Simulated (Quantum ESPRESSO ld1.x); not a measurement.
The francium ion Fr39+, 48 electrons, occupied as [Kr] 4d9 4f2 5s1 (not the ground configuration).

Calculated with ld1.x of Quantum ESPRESSO 7.5: non-relativistic Kohn-Sham, PBEsol, spin-unpolarised, spherical densities, point nucleus; relativity is left out, which matters for an element this heavy.

Energy parts (hartree):
total: -21562.877
kinetic: 21559.713
electron-nucleus: -48213.504
Hartree: 5416.644
exchange-correlation: -325.730

Orbitals (lengths in bohr, moments of r in powers of bohr; r(90%) holds 90 % of the orbital's charge):
orbital  occ.  eigenvalue (hartree)  r(90%)
1s          2              -3344.02  0.0309
2s          2              -621.677   0.112
2p          6              -602.223  0.0993
3s          2              -196.665   0.263
3p          6              -187.448   0.255
3d         10              -170.320   0.230
4s          2              -84.8137   0.518
4p          6              -80.6246   0.518
4d          9              -73.0158   0.514
4f          2              -63.2485   0.485
5s          1              -46.7730   0.888

The highest occupied level is 5s at -1272.8 eV. Summed over all electrons, <r^2> = 3.756 bohr^2, which gives a Langevin (diamagnetic) susceptibility term of -2.97 x 10^-6 cm^3/mol. Virial ratio -V/T = 2.00015.

Timing: the calculation behind this needed 1.4 s of wall time on one thread (processor not recorded).
